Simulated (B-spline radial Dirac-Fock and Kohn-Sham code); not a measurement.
Core and valence levels of Fm⁴⁷⁺

System: the Fm⁴⁷⁺ ion, configuration 1s2 2s2 2p6 3s2 3p6 3d10 4s2 4p6 4d10 4f7; nuclear rms radius 5.8852 fm (A = 257).

The computed values come from a radial atomic solver: Dirac-Fock (average of configuration) total-energy differences with a finite nucleus, the Breit interaction including its frequency dependence, and self-energy and vacuum-polarisation corrections. Electron correlation is not included. Energies are counted from the vacuum level.

All terms are in eV, carry their sign (relaxation lowers the binding energy) and add up to the binding energy; ⟨r⟩ is the mean radius of the orbital in the initial state.

```tsv
subshell	−ε (Koopmans)	relaxation	Gaunt	retardation	QED	binding energy	⟨r⟩ (bohr)
1s	145105.7	-85.56	-714.78	69.60	-346.31	144028.7	0.012
2s	29862.9	-40.99	-92.56	7.55	-60.75	29676.2	0.049
2p1/2	28931.3	-47.33	-154.00	13.62	-7.57	28736.0	0.040
2p3/2	23076.0	-39.58	-93.38	23.27	-8.60	22957.7	0.051
3s	9310.6	-15.47	-20.22	1.78	-14.39	9262.3	0.129
3p1/2	8886.9	-17.01	-32.55	2.35	-2.29	8837.4	0.120
3p3/2	7482.1	-13.71	-19.57	5.04	-2.49	7451.4	0.140
3d3/2	6834.0	-16.89	-14.86	1.51	0.84	6804.7	0.120
3d5/2	6565.4	-15.79	-10.81	1.65	0.20	6540.7	0.126
4s	3856.7	-3.07	-6.11	0.61	-4.30	3843.8	0.270
4p1/2	3659.5	-3.30	-9.46	0.74	-0.65	3646.8	0.266
4p3/2	3238.3	-2.42	-5.56	1.54	-0.75	3231.1	0.298
4d3/2	2930.3	-2.78	-3.91	0.45	0.22	2924.3	0.288
4d5/2	2851.8	-2.49	-2.78	0.51	0.04	2847.0	0.297
4f	2468.4	-3.15	-0.94	0.14	0.19	2464.6	0.276
```

For the deepest level, K (1s), the Breit terms make up -0.448 % of the binding energy, QED -0.240 % and orbital relaxation -0.059 %.

Going to the tabulated ground configuration of the next ion removes an electron from N6,7 (4f), computed at 2464.6 eV. NIST lists 2390 ± 120 eV as the ionisation energy of this species (theoretical), -74.65 eV from the computed value, within the stated uncertainty.
